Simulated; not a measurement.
`[NH2][Zn][AlH][Cl]` + H₂ → `[NH2][ZnH]` + `[AlH2][Cl]` at 400 K and 1 bar (hydrogenolysis of a Zn–Al bond).

Computed with an electronic-structure code on PBE0-D4/def2-TZVP structures; ΔE is electronic, products minus reactants. CCSD(T)/CBS adds triple-zeta CCSD(T) − MP2 to the extrapolated MP2 energy (def2 sets, frozen cores). This one scheme is used for every species. Scalar relativity is left out up to krypton. One conformer a species, not always the lowest.

```
             species  CCSD(T)/CBS energy (Eh)  H − E (kJ/mol)  S (J/(mol·K))
`[NH2][Zn][AlH][Cl]`              -2536.75835           120.4          406.9
                  H₂                 -1.17544            38.0          139.0
        `[NH2][ZnH]`              -1834.88092            99.5          279.2
        `[AlH2][Cl]`               -703.04476            55.2          269.1
```

H − E and S are ideal-gas, rigid-rotor, harmonic terms from PBE0-D4/def2-TZVP, for one conformer and one mirror image of each species. The MP2-based limit puts H₂ 0.8 mEh under its directly extrapolated value; such offsets cancel only in part. 1 Eh = 2625.50 kJ/mol, R = 8.31446 J/(mol·K).

Task: By hand: ΔE, ΔH, ΔS and ΔG.

Result: ΔE = (-1834.88092) + (-703.04476) − (-2536.75835) − (-1.17544) = 0.00811 Eh = 21.3 kJ/mol. Δ(H − E) = 99.5 + 55.2 − 120.4 − 38.0 = -3.7, so ΔH = 17.6 kJ/mol. ΔS = 279.2 + 269.1 − 406.9 − 139.0 = 2.4 J/(mol·K). ΔG = 17.6 − 400 × (2.4)/1000 = 16.6 kJ/mol.

Task: By hand: the equilibrium constant, and the temperature at which ΔG would vanish if ΔH and ΔS stayed fixed.

Result: log₁₀ K = −ΔG/(RT ln 10) = -2.2. ΔG = 0 at ΔH/ΔS = 7333 K, far beyond where these terms or the molecules hold.

The number of gas molecules stays the same, so ΔS is small and ΔH decides. A doubt of 5 kJ/mol in ΔE shifts log₁₀ K by 0.7 here. Other conformers and mirror images would add mixing entropy, several J/(mol·K) or more a flexible species. These are equilibria of isolated gas molecules and say nothing of rates. Largest T1 diagnostic: 0.016 (customary marks: 0.02 for closed shells, 0.045 for open ones).

Wall-clock times of runs on species here (2 to 7 atoms): PBE0-D4/def2-TZVP relaxation (4 runs), 0.15 s to 1.9 min each; PBE0-D4/def2-TZVP vibrational analysis (4 runs), 0.15 s to 2.1 min each. They ran on 2 to 4 threads of Arm Neoverse V1 or Arm Neoverse V2 (where recorded). Some hosts were shared, so the times are rough. The program was a development build.
